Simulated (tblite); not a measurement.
C7H7, charge +1, singlet, geometry from GFN2-xTB (a state made from the parent by changing its charge); GFN1-xTB (tblite).

tblite was given this input:
```
$ tblite run mol.xyz --method gfn1 --charge 1 --spin 0 --guess eeq --json tblite.json --no-restart

# file mol.xyz
14

C      1.00775667    -0.50718919     0.64955833
C      1.57459594    -0.20790200    -0.44432636
C      0.28616887     0.67068807    -0.79474625
C     -0.86067672    -0.30333945    -1.09620792
C     -1.20690326    -0.89185840     0.03565808
C     -0.32488913    -0.28032693     1.14656518
C     -0.22362313     1.17909873     0.59808695
H      2.45556630    -0.34108755    -1.02824420
H      0.55776112     1.41929589    -1.53534718
H     -1.28266768    -0.41423195    -2.07663360
H     -1.95628694    -1.63288285     0.22907774
H     -0.58026956    -0.46558062     2.18081297
H      0.48561711     1.81115741     1.12981011
H     -1.19429584     1.66830475     0.53299621
```

What the program printed (banner, timings and long lists left out):

```
xTB calculator
 | screened Coulomb repulsion
 | Coulomb electrostatics
 |  * isotropic Klopman-Ohno-Mataga-Nishimoto electrostatics
 |  * onsite third-order electrostatics
 | DFT-D3(BJ) dispersion correction

halogen bonding energy    0.0000000000000E+00 Eh
repulsion energy          3.2071509419893E-01 Eh
dispersion energy        -5.9969717841908E-03 Eh
number of electrons       3.4000000000000E+01 e
integral cutoff           1.9731147476801E+01 bohr

------------------------------------------------------------
  cycle        total energy    energy error   density error
------------------------------------------------------------
      1     -17.87589775075  -1.8190616E+01   6.3531317E-01
      2     -17.91860162475  -4.2703874E-02   3.7423737E-01
      3     -17.88218074055   3.6420884E-02   1.4666474E-01
      4     -17.92681312817  -4.4632388E-02   1.6150164E-02
      5     -17.92719806024  -3.8493207E-04   5.3387495E-03
      6     -17.92726550040  -6.7440157E-05   6.7379287E-04
      7     -17.92726607015  -5.6975164E-07   1.8494704E-04
      8     -17.92726609109  -2.0936682E-08   6.4613573E-05
      9     -17.92726609238  -1.2883312E-09   2.2877768E-05
     10     -17.92726609276  -3.8655656E-10   4.6291526E-06
------------------------------------------------------------

electronic energy        -1.8241984215177E+01 Eh
total energy             -1.7927266092763E+01 Eh

Post processing:
 | Mayer-Wiberg bond orders

[Info] JSON dump of results written to 'tblite.json'
```
